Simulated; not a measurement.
W(C6H5CF3)(CO)3 (C10H5F3O3W). Charge 0, multiplicity 1. Geometry PBE-D4/def2-SVP; atoms count from 1.

```xyz
22

W    -0.608    0.224   -0.755
C     0.666   -0.582    1.054
C     0.533   -1.887    1.799
F     0.713   -2.947    0.979
F    -0.681   -2.003    2.384
F     1.462   -1.981    2.785
C    -0.053    0.580    1.488
C     0.139    1.840    0.841
C     0.978    1.908   -0.313
C     1.721    0.766   -0.750
C     1.522   -0.484   -0.094
H    -0.743    0.496    2.337
H    -0.411    2.725    1.185
H     1.079    2.859   -0.853
H     2.381    0.832   -1.624
H     2.035   -1.385   -0.456
C    -1.337    1.279   -2.285
O    -1.733    1.928   -3.172
C    -2.499   -0.113   -0.217
O    -3.589   -0.308    0.152
C    -0.765   -1.391   -1.915
O    -0.809   -2.356   -2.570
```

In the def2 sets W takes a core potential; there is no spin–orbit coupling. Single mean-field runs in def2-TZVP are fitted with def2-universal-jkfit.

**Question.** Estimate the Mulliken populations from the PBE0/def2-TZVP orbitals of the program.

**Answer.** 
| atom | charge (e) | d electrons |
| --- | --- | --- |
| W1 | 0.29 | 4.72 |
| C2 | 0.10 | – |
| C3 | 0.44 | – |
| F4 | -0.16 | – |
| F5 | -0.16 | – |
| F6 | -0.16 | – |
| C7 | -0.22 | – |
| C8 | -0.09 | – |
| C9 | -0.16 | – |
| C10 | -0.09 | – |
| C11 | -0.22 | – |
| H12 | 0.16 | – |
| H13 | 0.15 | – |
| H14 | 0.14 | – |
| H15 | 0.15 | – |
| H16 | 0.16 | – |
| C17 | 0.07 | – |
| O18 | -0.15 | – |
| C19 | 0.01 | – |
| O20 | -0.15 | – |
| C21 | 0.01 | – |
| O22 | -0.14 | – |
Mulliken values depend strongly on the basis.

**Question.** And the Mayer bond orders between heavy atoms (over 0.3)?

**Answer.** W1–C7 0.46 (2.34 Å); W1–C8 0.34 (2.39 Å); W1–C9 0.46 (2.36 Å); W1–C10 0.34 (2.39 Å); W1–C11 0.45 (2.34 Å); W1–C17 1.15 (2.00 Å); W1–C19 1.15 (1.99 Å); W1–C21 1.15 (1.99 Å); C2–C3 1.01 (1.51 Å); C2–C7 1.12 (1.43 Å); C2–C11 1.11 (1.44 Å); C3–F4 1.14 (1.35 Å); C3–F5 1.13 (1.35 Å); C3–F6 1.15 (1.36 Å); C7–C8 1.23 (1.43 Å); C8–C9 1.22 (1.43 Å); C9–C10 1.20 (1.43 Å); C10–C11 1.25 (1.43 Å); C17–O18 2.21 (1.17 Å); C19–O20 2.21 (1.17 Å); C21–O22 2.21 (1.17 Å).
